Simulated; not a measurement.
Results of a calculation; reference values are marked as such.
All-electron atom: O3+ in [He] 2s2 2p1.

Code: a radial shooting solver on a logarithmic mesh with Libxc functionals. Model: non-relativistic Kohn-Sham, BLYP, spin-polarised, spherical densities, point nucleus; open shells are filled with parallel spins first.

Energy parts (hartree):
total: -71.23032
kinetic: 71.10754
electron-nucleus: -157.26835
Hartree: 21.69491
exchange-correlation: -6.76441

Orbitals (lengths in bohr, moments of r in powers of bohr; r(max) is where P^2 peaks):
| orbital | occ. | eigenvalue (hartree) | <1/r> | r(max) |
|---|---|---|---|---|
| 1s up | 1 | -21.59111 | 7.629 | 0.1293 |
| 1s down | 1 | -21.55249 | 7.639 | 0.1292 |
| 2s up | 1 | -2.96175 | 1.499 | 0.8034 |
| 2s down | 1 | -2.85442 | 1.478 | 0.8091 |
| 2p up | 1 | -2.43923 | 1.414 | 0.6965 |
| 2p down | 0 | -2.32735 | 1.396 | 0.7039 |

The highest occupied level is 2p up at -66.375 eV. Virial ratio -V/T = 2.00173. For comparison, the ionisation energy in NIST's Atomic Spectra Database is 77.414 eV (measured). In exact Kohn-Sham theory the highest level is minus the ionisation energy, but local and semilocal functionals leave it too shallow, through self-interaction and a potential that decays too fast; potentials with the right tail come closer. Summed over all electrons, <r^2> = 3.397 bohr^2, which gives a Langevin (diamagnetic) susceptibility term of -2.69 x 10^-6 cm^3/mol. The spin density at the nucleus is -0.0301 e/bohr^3 (1s -0.3650, 2s 0.3349), a Fermi contact field of -1.58 T. The electron density at the nucleus is 320.1 e/bohr^3. Spin moment in Bohr magnetons: 1. The density falls to 0.001 e/bohr^3 at r = 2.34 bohr.

Run on one thread of a shared host, so times are rough (Arm Neoverse V2): 0.06 s of CPU time, 0.06 s wall, 13 iterations on 2476 mesh points.
